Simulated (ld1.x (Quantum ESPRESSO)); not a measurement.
PBE TM dataset for Li, fully relativistic all-electron reference.

The input file (ld1.x (Quantum ESPRESSO) 7.5):

```
&input
   title='Li', zed=3., rel=2, dft='PBE', iswitch=3,
   config='[He] 2s1 2p0', rel_dist='average',
   nld=3, rlderiv=4.55, eminld=-6.0, emaxld=5.0, deld=0.02
 /
 &inputp
   pseudotype=2, tm=.true., lloc=1,
   nlcc=.false.,
   file_pseudopw='Li.UPF', file_wfcaegen='ae.wfc', file_wfcncgen='nc.wfc', file_beta='beta', file_chi='chi'
 /
2
1S  1  0   2.00   0.00  0.60  0.60  0.0
2P  2  1   0.00   0.00  4.20  4.20  0.0
 &test
   configts(1)='1s2 2s1 2p0'
 /
```

Command:

```bash
ld1.x < Li.in > Li.out
```

Resulting log (shortened: banner, matrices, multipoles, cross overlaps and the repeated all-electron block are left out):

```
Program LD1 v.7.5
     --------------------------- All-electron run ----------------------------

     Li
     dirac relativistic calculation

     atomic number is  3.00
     dft =PBE   lsd =0 sic =0 latt =0  beta=0.20 tr2=1.0E-14
     Exchange-correlation= PBE
                           (   1   4   3   4   0   0   0)
     mesh =1017 r(mesh) =  99.62247 a.u. xmin = -7.00 dx = 0.01250
     1 Ry =  13.60569312 eV, c = 137.03599908

     n l j   nl                  e(Ry)          e(Ha)          e(eV)
     Spin orbit split results
     1 0 0.5 1S 1( 2.00)        -3.8112        -1.9056       -51.8544
     2 0 0.5 2S 1( 1.00)        -0.2113        -0.1056        -2.8742
     2 1 0.5 2P 1( 0.00)        -0.0801        -0.0401        -1.0900
     2 1 1.5 2P 1( 0.00)        -0.0801        -0.0401        -1.0899
     Averaged results
     1 0     1S 1( 2.00)        -3.8112        -1.9056       -51.8544
     2 0     2S 1( 1.00)        -0.2113        -0.1056        -2.8742
     2 1     2P 1( 0.00)        -0.0801        -0.0401        -1.0900

     final scf error:  4.2E-15 reached in  27 iterations

     Etot =     -14.904547 Ry,      -7.452274 Ha,    -202.786699 eV

     Ekin =      14.808706 Ry,       7.404353 Ha,     201.482715 eV
     Encl =     -34.203607 Ry,     -17.101804 Ha,    -465.363784 eV
     Eh   =       8.064536 Ry,       4.032268 Ha,     109.723608 eV
     Exc  =      -3.574183 Ry,      -1.787092 Ha,     -48.629238 eV

     normalization and overlap integrals

     s(1S/1S) =  1.000000  <r> =   0.5819  <r2> =    0.4657  r(max) =   0.3593
     s(2S/2S) =  1.000000  <r> =   3.9071  <r2> =   18.2004  r(max) =   3.1233
     s(2P/2P) =  1.000000  <r> =   5.0405  <r2> =   31.4558  r(max) =   3.8148
     s(2P/2P) =  1.000000  <r> =   5.0408  <r2> =   31.4593  r(max) =   3.8148

     ------------------------ End of All-electron run ------------------------

     --------------------- Generating NC pseudopotential ---------------------

      Generating local pot.: lloc=1, j= 0.50, matching radius rcloc =   4.2000

      Generating local pot.: lloc=1, j= 1.50, matching radius rcloc =   4.2000

     Fully relativistic calculation: |psi|^2

     Wfc 1S LC norm =  0.99990454 SC norm =  0.00009546 missing  0.00000000

      Wfc   1S  rcut= 0.607  Using Troullier-Martins method

       Warning: n=1, l=0 expected 0 nodes, found 1
       Setting wfc to zero for this iteration
       (This warning will only be printed once per wavefunction)

     ------------------- End of pseudopotential generation -------------------

     Computing logarithmic derivative in   4.57294
     Computing logarithmic derivative in   4.57294
     Computing the partial wave expansion
     R is outside the sphere for l=    0 j= 0.50
       no projector for channel:   1
       no projector for channel:   1

     ---------------------- Testing the pseudopotential ----------------------

     Li
     dirac relativistic calculation

     atomic number is  3.00   valence charge is  3.00
     dft =PBE   lsd =0 sic =0 latt =0  beta=0.20 tr2=1.0E-14
     mesh =1017 r(mesh) =  99.62247 xmin = -7.00 dx = 0.01250

     n l  j  nl             e AE (Ry)       e PS (Ry)    De AE-PS (Ry)
     1 0 0.5 1S   1( 2.00)       -3.81123       -3.81130        0.00007
     2 0 0.5 2S   1( 1.00)       -0.21125       -0.22687        0.01562  !
     2 1 0.5 2P   1( 0.00)       -0.08012       -0.08011       -0.00001
     2 1 1.5 2P   1( 0.00)       -0.08011       -0.08011        0.00000

     eps = 9.0E-15  iter = 12

     Etot =     -14.904547 Ry,      -7.452274 Ha,    -202.786699 eV
     Etotps =   -14.917975 Ry,      -7.458987 Ha,    -202.969384 eV

     Ekin =      13.775499 Ry,       6.887749 Ha,     187.425207 eV
     Encl =     -15.034316 Ry,      -7.517158 Ha,    -204.552286 eV
     Ehrt =       8.057150 Ry,       4.028575 Ha,     109.623110 eV
     Ecxc =      -3.539028 Ry,      -1.769514 Ha,     -48.150925 eV
     Epseu=     -18.177280 Ry,      -9.088640 Ha,    -247.314490 eV

     ---------------------- End of pseudopotential test ----------------------
```

Generation and configuration tests took about 0.68 s on one core of a shared server CPU.

Transferability test of the new file with ld1.x, input:

```
&input
   title='Li', zed=3., rel=2, dft='PBE', iswitch=2,
   config='[He] 2s1 2p0', rel_dist='average'
 /
 &test
   file_pseudo='Li.UPF', nconf=5,
   configts(1)='1s2 2s1 2p0',
   configts(2)='1s2 2s0 2p0',
   configts(3)='1s2 2s0.5 2p0',
   configts(4)='1s2 2s0 2p1',
   configts(5)='1s1 2s1 2p0'
 /
```

```bash
ld1.x < Li.test.in > Li.test.out
```

Pseudopotential blocks of its output, shortened (energy terms left out; the distinct warnings before each block abridged to one line each):

```
     Warning: n=1, l=0 expected 0 nodes, found 1
     ---------------------- Testing the pseudopotential ----------------------

     n l  j  nl             e AE (Ry)       e PS (Ry)    De AE-PS (Ry)
     1 0 0.5 1S   1( 2.00)       -3.81123       -3.81130        0.00007
     2 0 0.5 2S   1( 1.00)       -0.21125       -0.22687        0.01562  !
     2 1 0.5 2P   1( 0.00)       -0.08012       -0.08011       -0.00001
     2 1 1.5 2P   1( 0.00)       -0.08011       -0.08011        0.00000

     eps = 8.7E-15  iter = 11

     Etot =     -14.904547 Ry,      -7.452274 Ha,    -202.786698 eV
     Etotps =   -14.917975 Ry,      -7.458987 Ha,    -202.969385 eV

     ---------------------- End of pseudopotential test ----------------------

          ---------------------- Testing the pseudopotential ----------------------

     n l  j  nl             e AE (Ry)       e PS (Ry)    De AE-PS (Ry)
     1 0 0.5 1S   1( 2.00)       -4.44039       -4.46101        0.02062  !
     2 0 0.5 2S   1( 0.00)       -0.49921       -0.52979        0.03058  !
     2 1 0.5 2P   1( 0.00)       -0.34905       -0.34837       -0.00068
     2 1 1.5 2P   1( 0.00)       -0.34902       -0.34837       -0.00065

     eps = 8.6E-15  iter =  5

     Etot =     -14.515246 Ry,      -7.257623 Ha,    -197.489979 eV
     Etotps =   -14.505580 Ry,      -7.252790 Ha,    -197.358471 eV
     dEtot_ae =       0.389302 Ry
     dEtot_ps =       0.412395 Ry,   Delta E=      -0.023093 Ry

     ---------------------- End of pseudopotential test ----------------------

          ---------------------- Testing the pseudopotential ----------------------

     n l  j  nl             e AE (Ry)       e PS (Ry)    De AE-PS (Ry)
     1 0 0.5 1S   1( 2.00)       -4.09818       -4.11075        0.01257  !
     2 0 0.5 2S   1( 0.50)       -0.39271       -0.41584        0.02313  !
     2 1 0.5 2P   1( 0.00)       -0.24583       -0.24821        0.00237
     2 1 1.5 2P   1( 0.00)       -0.24582       -0.24821        0.00239

     eps = 3.4E-15  iter = 17

     Etot =     -14.753973 Ry,      -7.376986 Ha,    -200.738025 eV
     Etotps =   -14.757663 Ry,      -7.378832 Ha,    -200.788235 eV
     dEtot_ae =       0.150575 Ry
     dEtot_ps =       0.160312 Ry,   Delta E=      -0.009737 Ry

     ---------------------- End of pseudopotential test ----------------------

          ---------------------- Testing the pseudopotential ----------------------

     n l  j  nl             e AE (Ry)       e PS (Ry)    De AE-PS (Ry)
     1 0 0.5 1S   1( 2.00)       -3.92186       -3.94824        0.02638  !
     2 0 0.5 2S   1( 0.00)       -0.24600       -0.26962        0.02362  !
     2 1 0.5 2P   1( 0.33)       -0.11493       -0.12137        0.00644  !
     2 1 1.5 2P   1( 0.67)       -0.11492       -0.12137        0.00645  !

     eps = 2.6E-15  iter = 11

     Etot =     -14.773195 Ry,      -7.386598 Ha,    -200.999561 eV
     Etotps =   -14.770141 Ry,      -7.385071 Ha,    -200.958012 eV
     dEtot_ae =       0.131352 Ry
     dEtot_ps =       0.147833 Ry,   Delta E=      -0.016481 Ry

     ---------------------- End of pseudopotential test ----------------------

          ---------------------- Testing the pseudopotential ----------------------

     n l  j  nl             e AE (Ry)       e PS (Ry)    De AE-PS (Ry)
     1 0 0.5 1S   1( 1.00)       -6.31951       -6.36850        0.04899  !
     2 0 0.5 2S   1( 1.00)       -0.91143       -0.93733        0.02590  !
     2 1 0.5 2P   1( 0.00)       -0.74334       -0.70230       -0.04103  !
     2 1 1.5 2P   1( 0.00)       -0.74325       -0.70230       -0.04094  !

     eps = 5.6E-15  iter = 10

     Etot =      -9.876664 Ry,      -4.938332 Ha,    -134.378866 eV
     Etotps =    -9.863748 Ry,      -4.931874 Ha,    -134.203131 eV
     dEtot_ae =       5.027883 Ry
     dEtot_ps =       5.054226 Ry,   Delta E=      -0.026343 Ry

     ---------------------- End of pseudopotential test ----------------------
```
